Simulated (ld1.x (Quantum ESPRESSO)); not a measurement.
## polonium (Po): TM pseudisation with LDA (PZ), scalar-relativistic reference atom.

Po, norm-conserving Troullier–Martins (Kleinman–Bylander form), made with ld1.x (Quantum ESPRESSO) 7.5 (LDA (PZ), scalar-relativistic). Core [Xe] 4f14 5d10, reference 6s1.75 6p4.25. Waves: 6s (bound): rc 1.80 bohr; 6d channel at 2.65 Ry: rc 1.85 bohr; 6p (bound): rc 2.40 bohr. Local part: the p channel. Core correction: none.

Poles of the logarithmic derivatives, all-electron (AE) and pseudo (PS). s: poles at -0.3 (AE) and -0.3 (PS) Ry. p: poles at 1.6 (AE) and 1.5 (PS) Ry. d: poles at -2.4, 4.4 (AE) and 4.3 (PS) Ry. Test radius 2.59 bohr.

* Cutoffs needed: 30 Ry and 50 Ry (the cutoffs (Ry, on a coarse ladder) from which the occupation-weighted sum of valence levels, in a spherical-Bessel basis at the reference potential, stays within 10 and 1 mRy of its value at 400 Ry)
* Ghost test: ghost state, extra bound levels that the all-electron valence spectrum of the same l lacks: d at -78.6 eV; a true bound ghost makes a file unfit for plane-wave use (spherical-Bessel basis up to 400 Ry, 20 bohr box)
* Largest excitation error: +232 meV (all-electron minus pseudo) for 6s2 6p0, out of 7 test configurations

Timing: the calculation behind this took 2.4 s of wall time on one thread (processor not recorded).
